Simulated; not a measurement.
Program: an electronic-structure code. Geometries: PBE0-D4/def2-TZVP. ΔE: electronic, gas phase. CCSD(T)/CBS adds triple-zeta CCSD(T) − MP2 to the extrapolated MP2 energy (def2 sets, frozen cores). This one scheme is used for every species. Functionals use def2-TZVPP. B3LYP here is the variant with VWN-RPA as its local correlation; programs differ in this. Elements past krypton have def2 core potentials. For Te outer-core shells are correlated without core-valence functions, which leaves a few kJ/mol of doubt a bond. Scalar relativity is left out up to krypton. One conformer a species, not always the lowest.

Reaction (formal exchange of groups at a Te–Zn bond): `[CH3][Zn][TeH]` + `N=CS` → `N=C(S)[TeH]` + `[CH3][ZnH]`

```tsv
level	ΔE (eV)
ωB97M-V	1.66
PBE	1.58
B3LYP	1.69
MP2/def2-QZVPP	1.64
```

(1) What does CCSD(T)/CBS give? (Best estimate.)

Largest T1 diagnostic among the species: 0.014.

## Answers

(1) The program gave: +1.68 eV. The listed levels differ from it by -0.02, -0.10, 0.01, -0.04 eV.

The D4 term adds −0.11 eV with B3LYP and −0.05 eV with PBE0; it sums over pairs of atoms, weighted by their polarisabilities, and B3LYP, whose exchange is more repulsive, gets the larger term. From PBE to PBE0 (25 % exact exchange), in def2-TZVPP and without D4, ΔE moves by +0.13 eV. In def2-TZVPP, CCSD(T) changes the Hartree–Fock value by −0.41 eV (the triples alone add −0.07 eV) and MP2 changes it by −0.42 eV.

CCSD(T)/CBS has its own doubt, a few kJ/mol and more with outer-core shells, so smaller differences from it don't rank the levels.

Wall times of runs on species here (6 to 7 atoms): PBE0-D4/def2-TZVPP single point (4 runs), 1 to 3.3 s each on 2 to 4 threads; wB97M-V/def2-TZVPP single point (4 runs), 3.4 to 13 s each on 2 to 4 threads; MP2/def2-QZVPP single point, 18 s on 2 threads; CCSD(T)/def2-TZVPP single point (2 runs), 10 s to 1.9 min each on 2 threads. They ran on AMD EPYC 7R13 or Arm Neoverse V2. The hosts were shared, so the times are rough. The program was a development build.
